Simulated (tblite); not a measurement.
C6H6N (doublet state).
Numbering: `[NH2:1][c:2]1[cH:3][c:4][cH:5][cH:6][cH:7]1` (hydrogens: H8, H9 on N1; H10 on C3; H11 on C5; H12 on C6; H13 on C7)

A start from a force field or distance geometry was refined with GFN2-xTB geometry optimisation, gas phase (tblite). Values at the start:

| coordinate | start |
| --- | --- |
| N1–C2 | 1.444 Å |
| N1–H8 | 1.028 Å |
| C2–C3 | 1.399 Å |
| C2–C7 | 1.376 Å |
| C3–C4 | 1.385 Å |
| C3–H10 | 1.080 Å |
| C4–C5 | 1.393 Å |
| C5–C6 | 1.387 Å |
| C5–H11 | 1.086 Å |
| C6–C7 | 1.391 Å |
| C6–H12 | 1.099 Å |
| C7–H13 | 1.092 Å |
| N1–C2–C3 | 119.6° |
| N1–C2–C7 | 119.7° |
| C2–C3–C4 | 117.7° |
| C2–C7–C6 | 121.4° |
| C3–C2–C7 | 120.6° |
| C3–C4–C5 | 121.8° |
| C4–C5–C6 | 119.9° |
| C5–C6–C7 | 118.5° |

Task: How do these coordinates change at the GFN2-xTB level?

Result: 
```
coordinate  GFN2-xTB (Å or °)  change
     N1–C2              1.381  -0.063
     C4–C5              1.364  -0.029
     C3–C4              1.359  -0.026
     N1–H8              1.007  -0.021
     C2–C7              1.395  +0.019
    C6–H12              1.081  -0.018
    C7–H13              1.081  -0.011
     C6–C7              1.381  -0.010
    C5–H11              1.078  -0.008
     C5–C6              1.394  +0.007
     C2–C3              1.405  +0.006
    C3–H10              1.081  +0.001
  C3–C4–C5              125.5    +3.7
  C4–C5–C6              116.4    -3.5
  C3–C2–C7              118.3    -2.3
  C5–C6–C7              120.6    +2.1
  N1–C2–C7              121.2    +1.5
  N1–C2–C3              120.4    +0.8
  C2–C3–C4              117.9    +0.2
  C2–C7–C6              121.2    -0.2
```

The energy falls by 14.3 kcal/mol over 54 L-BFGS steps, the largest force on an atom goes from 1.83 to 0.009 eV/Å, and the atoms move by 0.464 Å rms after alignment. The bond that changes most is N1–C2 (ends: nitrogen bonded to C and 2 H; carbon bonded to 2 C and N), which shortens by 0.063 Å. Bonds longer at the end by more than 0.005 Å: 3 of 13; shorter: 9. Among the dihedrals that turn most is H9–N1–C2–C7, from 85° to -23°. Rotational constants go from 5947, 2602, 1831 to 6105, 2665, 1858 MHz.

Hardware: one thread, AMD EPYC 9R45 (x86_64), shared host. Cost: 0.14 s of wall time.

Its GFN2-xTB frequencies are all real (lowest 197 cm⁻¹).

The numbers are calculated, not measured.
